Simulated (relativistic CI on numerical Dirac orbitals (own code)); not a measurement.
## Inner-shell lines of Gd⁴⁰⁺

Computed by Dirac-Coulomb-Breit CI, separate exchange-only KLI orbitals for each configuration, QED by a radiative potential, valence Slater integrals scaled by 0.85 (own radial code, finite nucleus).

Configurations in the expansion (outside the closed core 2s2 2p6 3s2 3p6): 1s2 3d6, 1s 3d6 4p. Levels of other configurations are missing.

The table holds the strongest lines. The upper levels have an inner-shell vacancy. Auger decay, open to those above the ionisation limit, is not computed, and radiative decays to configurations outside the model are missing too. Absolute energies can be off by a few tenths of a per cent, and at this charge the scaling can make term splittings too narrow, so close lines can change order. LS names give the leading component, which can be well under half, for lower levels too. Brackets number the levels in order of energy.

| E (eV) | Upper | Lower | A (s⁻¹) | gA (s⁻¹) |
| --- | --- | --- | --- | --- |
| 50540.6 | 1s 3d6 4p 3I°_7 [57] | 1s2 3d6 3H_6 [7] | 3.80e+14 | 5.69e+15 |
| 50543.2 | 1s 3d6 4p 3I°_7 [121] | 1s2 3d6 1I_6 [21] | 3.84e+14 | 5.76e+15 |
| 50543.6 | 1s 3d6 4p 3H°_6 [116] | 1s2 3d6 3H_5 [19] | 3.48e+14 | 4.53e+15 |
| 50599.0 | 1s 3d6 4p 5F°_5 [93] | 1s2 3d6 3F_4 [1] | 7.85e+14 | 8.63e+15 |
| 50599.6 | 1s 3d6 4p 3F°_4 [96] | 1s2 3d6 3F_4 [1] | 7.14e+14 | 6.42e+15 |
| 50600.0 | 1s 3d6 4p 5D°_4 [151] | 1s2 3d6 5D_3 [4] | 5.30e+14 | 4.77e+15 |
| 50601.3 | 1s 3d6 4p 3I°_7 [183] | 1s2 3d6 3H_6 [7] | 7.64e+14 | 1.15e+16 |
| 50601.4 | 1s 3d6 4p 3G°_5 [184] | 1s2 3d6 3G_5 [8] | 4.91e+14 | 5.40e+15 |
| 50601.6 | 1s 3d6 4p 5F°_5 [160] | 1s2 3d6 5D_4 [5] | 7.61e+14 | 8.37e+15 |
| 50601.7 | 1s 3d6 4p 5F°_4 [161] | 1s2 3d6 5D_4 [5] | 6.10e+14 | 5.49e+15 |
| 50601.9 | 1s 3d6 4p 3H°_6 [187] | 1s2 3d6 3G_5 [8] | 5.46e+14 | 7.10e+15 |
| 50602.5 | 1s 3d6 4p 3H°_5 [233] | 1s2 3d6 1G_4 [12] | 7.92e+14 | 8.72e+15 |
| 50602.8 | 1s 3d6 4p 3G°_4 [243] | 1s2 3d6 3F_3 [15] | 5.88e+14 | 5.29e+15 |
| 50603.1 | 1s 3d6 4p 3F°_4 [207] | 1s2 3d6 3G_3 [10] | 6.60e+14 | 5.94e+15 |
| 50603.3 | 1s 3d6 4p 3H°_6 [189] | 1s2 3d6 3H_6 [7] | 6.87e+14 | 8.93e+15 |
| 50603.3 | 1s 3d6 4p 3F°_4 [278] | 1s2 3d6 3H_4 [18] | 5.10e+14 | 4.59e+15 |
| 50603.8 | 1s 3d6 4p 3H°_6 [290] | 1s2 3d6 3H_5 [19] | 7.17e+14 | 9.32e+15 |
| 50604.1 | 1s 3d6 4p 3G°_4 [292] | 1s2 3d6 3D_3 [20] | 5.00e+14 | 4.50e+15 |
| 50604.2 | 1s 3d6 4p 1K°_7 [301] | 1s2 3d6 1I_6 [21] | 7.68e+14 | 1.15e+16 |
| 50604.4 | 1s 3d6 4p 3G°_5 [282] | 1s2 3d6 3H_4 [18] | 5.83e+14 | 6.41e+15 |
| 50604.5 | 1s 3d6 4p 3F°_3 [248] | 1s2 3d6 3F_3 [15] | 6.96e+14 | 4.87e+15 |
| 50604.6 | 1s 3d6 4p 3G°_5 [347] | 1s2 3d6 3F_4 [27] | 7.93e+14 | 8.73e+15 |
| 50604.7 | 1s 3d6 4p 3G°_5 [295] | 1s2 3d6 3H_5 [19] | 5.72e+14 | 6.29e+15 |
| 50604.9 | 1s 3d6 4p 3G°_3 [283] | 1s2 3d6 3H_4 [18] | 6.62e+14 | 4.63e+15 |
| 50605.0 | 1s 3d6 4p 1G°_4 [327] | 1s2 3d6 1G_4 [24] | 7.38e+14 | 6.64e+15 |
| 50605.2 | 1s 3d6 4p 1H°_5 [329] | 1s2 3d6 1G_4 [24] | 6.84e+14 | 7.53e+15 |
| 50605.3 | 1s 3d6 4p 3D°_3 [299] | 1s2 3d6 3D_3 [20] | 6.55e+14 | 4.58e+15 |
| 50605.6 | 1s 3d6 4p 3G°_3 [342] | 1s2 3d6 3F_2 [26] | 6.84e+14 | 4.79e+15 |
| 50605.7 | 1s 3d6 4p 3I°_5 [306] | 1s2 3d6 1I_6 [21] | 4.34e+14 | 4.77e+15 |
| 50606.0 | 1s 3d6 4p 1I°_6 [308] | 1s2 3d6 1I_6 [21] | 5.60e+14 | 7.29e+15 |
| 50606.4 | 1s 3d6 4p 3F°_4 [351] | 1s2 3d6 3F_4 [27] | 7.40e+14 | 6.66e+15 |
| 50606.6 | 1s 3d6 4p 1F°_3 [364] | 1s2 3d6 1D_2 [29] | 7.21e+14 | 5.04e+15 |
| 50606.7 | 1s 3d6 4p 1G°_4 [371] | 1s2 3d6 1G_4 [30] | 5.29e+14 | 4.76e+15 |
| 50606.8 | 1s 3d6 4p 1H°_5 [372] | 1s2 3d6 1G_4 [30] | 6.60e+14 | 7.27e+15 |
| 50608.0 | 1s 3d6 4p 3G°_4 [390] | 1s2 3d6 3F_3 [32] | 6.58e+14 | 5.92e+15 |

Cost: the run behind this took 0.94 s of wall time on one thread (processor not recorded).
